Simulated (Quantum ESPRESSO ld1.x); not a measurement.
Q: These are the eigenvalues of the occupied orbitals of an atom or ion with whole-number occupations (eV). All-electron calculation, Dirac Kohn-Sham, LDA (Slater exchange, Perdew-Zunger correlation), spin-unpolarised, spherical densities, point nucleus. Program: ld1.x of Quantum ESPRESSO 7.5.

| orbital | eigenvalue |
|---|---|
| 1s1/2 | -153763 |
| 2s1/2 | -30058.8 |
| 2p1/2 | -29068.8 |
| 2p3/2 | -22229.7 |
| 3s1/2 | -7865.80 |
| 3p1/2 | -7419.94 |
| 3p3/2 | -5797.85 |
| 3d3/2 | -5132.27 |
| 3d5/2 | -4828.93 |
| 4s1/2 | -2147.46 |
| 4p1/2 | -1941.14 |
| 4p3/2 | -1494.71 |
| 4d3/2 | -1179.94 |
| 4d5/2 | -1102.39 |
| 4f5/2 | -687.195 |
| 4f7/2 | -665.269 |
| 5s1/2 | -522.714 |
| 5p1/2 | -436.282 |
| 5p3/2 | -316.934 |
| 5d3/2 | -193.394 |
| 5d5/2 | -175.999 |
| 6s1/2 | -96.7481 |
| 6p1/2 | -70.4515 |
| 6p3/2 | -51.5729 |
| 5f5/2 | -38.9318 |
| 5f7/2 | -36.2562 |

Which element is it, and in what charge state? The configuration may be excited. Open shells, if any, fill j = l - 1/2 first.

A: Z = 103, lawrencium, charge +3: Lr3+ in [Rn] 5f14. The list shows which subshells hold electrons but not how many an open one holds; the 1s level, -5650.7 hartree, gives Z - s = 106.3 by -(Z - s)^2/2, which with screening and relativity narrows Z to a few neighbours, and the depths of the outer levels then fix element, charge and occupations together.

Run time: the calculation behind this took 1.2 s of wall time on one thread (processor not recorded).
